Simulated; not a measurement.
The same path of C4H13AlSi (19 atoms, charge 0, multiplicity 1) was run twice with different band settings. The coordinate that changes most is the dihedral C4–Al3–Si5–H16.

Level of theory: RKS revPBE/STO-3G.

Relaxed end points:

```xyz
19
Properties=species:S:1:pos:R:3
C 0.020 0.118 -2.446
C 1.124 0.156 -1.332
Al 0.559 -0.673 0.332
C 1.274 -2.416 0.766
Si -0.943 0.373 1.755
C -1.526 2.100 1.216
H 0.366 0.605 -3.383
H -0.263 -0.924 -2.707
H -0.903 0.645 -2.126
H 1.399 1.220 -1.170
H 2.033 -0.336 -1.736
H 0.890 -2.835 1.713
H 2.378 -2.389 0.851
H 1.048 -3.154 -0.028
H -0.388 0.526 3.101
H -2.151 -0.432 1.946
H -0.681 2.805 1.113
H -2.048 2.071 0.241
H -2.229 2.534 1.951
```

```xyz
19
Properties=species:S:1:pos:R:3
C 0.225 0.004 -2.911
C 1.281 -0.081 -1.756
Al 0.516 -0.299 0.017
C 1.012 -1.867 1.032
Si -0.939 1.293 0.867
C -1.596 0.927 2.613
H 0.709 0.150 -3.899
H -0.381 -0.923 -2.980
H -0.477 0.851 -2.760
H 1.892 0.847 -1.793
H 1.981 -0.910 -1.990
H 0.571 -1.902 2.044
H 2.110 -1.941 1.156
H 0.701 -2.795 0.514
H -2.113 1.476 0.012
H -0.318 2.617 0.928
H -2.135 -0.038 2.654
H -0.778 0.876 3.355
H -2.299 1.710 2.952
```

Common settings: movable images 7; spring 5.0 eV/Å²; start path through a guess of the saddle point; force threshold 0.05 eV/Å; end points relaxed.

| run | climbing image | optimiser | iteration limit |
| --- | --- | --- | --- |
| 1 | yes | quadratic models (default) | 38 |
| 2 | from the first iteration | lbfgs | 45 |

Problem. What does each run give, and how far can it be trusted?

Solution. Run 1: converged after 9 iterations, highest image 0.007 eV above the first end. The top lies less than 8 meV above the higher end, about what the thresholds resolve: that end is a shoulder or a very shallow well. A vibrational analysis at the climbing image gives no mode beyond 40i cm⁻¹: the surface is too flat there to confirm a saddle point.
Run 2: converged after 23 iterations, highest image 0.013 eV above the first end. Beside the main top the profile has a ripple of under 15 meV (maxima at images 2, 6), which may be a very shallow well or noise. The order of the stationary point at the top wasn't checked.
Limits of this set-up: minimal basis.

Wall times: revPBE/STO-3G relaxation (2 runs, 19 atoms), 22 to 66 s each; revPBE/STO-3G vibrational analysis, 5.1 min; revPBE/STO-3G path search (2 runs, 19 atoms), 4.2 to 9.5 min each. They ran on one thread of Arm Neoverse V2. Launch command: `dft run input.yaml --threads 1 --pin off --max-ram 2048MiB --backend cpu --events-out ev --progress --plain --runs-dir out`. The times give a sense of scale, and aren't a controlled comparison. The hosts were shared, and the program was a development build.
